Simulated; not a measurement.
Results of a calculation; reference values are marked as such.
Isoelectronic series with 8 electrons, all held in the configuration [He] 2s2 2p4, which need not be the ground one along the series. Code: a radial shooting solver on a logarithmic mesh with Libxc functionals. Model: Dirac Kohn-Sham, PBE, spin-unpolarised, spherical densities, finite nucleus; open shells are shared between the two j in proportion to 2j + 1; Fermi nuclear charge, rms radius of each element as measured or else 0.836 A^(1/3) + 0.57 fm. Total energies (hartree) and mean radii <r> (bohr):

| ion | E (hartree) | 2p3/2 | 2p1/2 | 2s1/2 | 1s1/2 |
|---|---|---|---|---|---|
| O | -75.00183 | 1.266 | 1.264 | 1.139 | 0.1995 |
| S8+ | -366.26254 | 0.4056 | 0.4037 | 0.4514 | 0.09669 |
| Cr16+ | -885.62440 | 0.2448 | 0.2423 | 0.2795 | 0.06340 |
| Ge24+ | -1638.19776 | 0.1753 | 0.1721 | 0.2013 | 0.04690 |
| Zr32+ | -2631.82409 | 0.1364 | 0.1325 | 0.1562 | 0.03699 |
| Cd40+ | -3877.41381 | 0.1115 | 0.1067 | 0.1268 | 0.03033 |
| Ba48+ | -5389.6441 | 0.09408 | 0.08854 | 0.1059 | 0.02553 |
| Gd56+ | -7187.9403 | 0.08124 | 0.07487 | 0.09010 | 0.02187 |
| Hf64+ | -9298.1224 | 0.07135 | 0.06411 | 0.07770 | 0.01895 |
| Hg72+ | -11754.7357 | 0.06349 | 0.05532 | 0.06759 | 0.01656 |
| Ra80+ | -14604.3271 | 0.05708 | 0.04791 | 0.05910 | 0.01454 |
| Cm88+ | -17912.8763 | 0.05173 | 0.04149 | 0.05179 | 0.01279 |
| Rf96+ | -21773.6470 | 0.04721 | 0.03577 | 0.04535 | 0.01122 |
| Cn104+ | -26326.7292 | 0.04331 | 0.03052 | 0.03953 | 0.009805 |

Run times: 14 timed runs behind this needed 0.06 to 0.07 s of wall time each (median 0.06 s), on one thread (processor not recorded).
